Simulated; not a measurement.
Basis sets compared for Ru(C5H4COMe)2 (C₁₄H₁₄O₂Ru). The state is a singlet with charge 0. Geometry PBE-D4/def2-SVP. The program on 2 threads of AMD EPYC 7R13 on a shared host and a share (18 GiB) of an NVIDIA H100 80GB HBM3; times are rough, and most runs start from earlier orbitals.

| atom | x (Å) | y (Å) | z (Å) |
| --- | --- | --- | --- |
| Ru1 | 0.000 | 0.002 | 0.019 |
| C2 | 2.141 | 0.117 | -0.272 |
| C3 | 2.750 | 1.344 | -0.859 |
| C4 | 3.133 | 2.451 | 0.108 |
| O5 | 2.928 | 1.443 | -2.068 |
| C6 | 1.617 | -0.978 | -1.062 |
| C7 | 1.024 | -1.926 | -0.163 |
| C8 | 1.171 | -1.432 | 1.184 |
| C9 | 1.858 | -0.169 | 1.124 |
| H10 | 3.499 | 3.324 | -0.461 |
| H11 | 2.265 | 2.744 | 0.733 |
| H12 | 3.929 | 2.103 | 0.799 |
| H13 | 1.681 | -1.043 | -2.154 |
| H14 | 0.529 | -2.862 | -0.454 |
| H15 | 0.834 | -1.938 | 2.097 |
| H16 | 2.142 | 0.450 | 1.983 |
| C17 | -2.120 | -0.199 | -0.368 |
| C18 | -2.702 | -1.539 | -0.664 |
| C19 | -3.155 | -2.369 | 0.524 |
| O20 | -2.803 | -1.941 | -1.818 |
| C21 | -1.538 | 0.666 | -1.374 |
| C22 | -0.994 | 1.814 | -0.708 |
| C23 | -1.231 | 1.674 | 0.709 |
| C24 | -1.923 | 0.431 | 0.926 |
| H25 | -3.493 | -3.360 | 0.172 |
| H26 | -2.331 | -2.489 | 1.257 |
| H27 | -3.990 | -1.863 | 1.054 |
| H28 | -1.533 | 0.453 | -2.449 |
| H29 | -0.475 | 2.650 | -1.193 |
| H30 | -0.947 | 2.396 | 1.484 |
| H31 | -2.266 | 0.047 | 1.894 |

In the def2 sets Ru takes a core potential; there is no spin–orbit coupling. Single mean-field runs in def2-TZVP are fitted with def2-universal-jkfit.

Binding counts from free atoms (Ru quintet, C triplet, O triplet, H doublet) in the same basis, without a counterpoise term.

| level | functions | energy (Eh) | HOMO (eV) | LUMO (eV) | binding per atom (eV) | wall time |
| --- | --- | --- | --- | --- | --- | --- |
| PBE-D4/def2-SVP | 325 | -786.0586 | -5.13 | -2.21 | 5.21 | 2.6 s |
| PBE0-D4/def2-SVP | 325 | -786.0591 | -6.62 | -1.23 | 5.08 | 4.8 s |

(1) Estimate the rows for PBE-D4/def2-TZVP (with forces), PBE0-D4/def2-TZVP.

Results:

(1) 
```csv
level,functions,energy (Eh),HOMO (eV),LUMO (eV),binding per atom (eV),wall time
PBE-D4/def2-TZVP (with forces),620,-786.8343,-5.22,-2.35,5.14,4.7 s
PBE0-D4/def2-TZVP,620,-786.8279,-6.64,-1.33,5.01,3.9 s
```
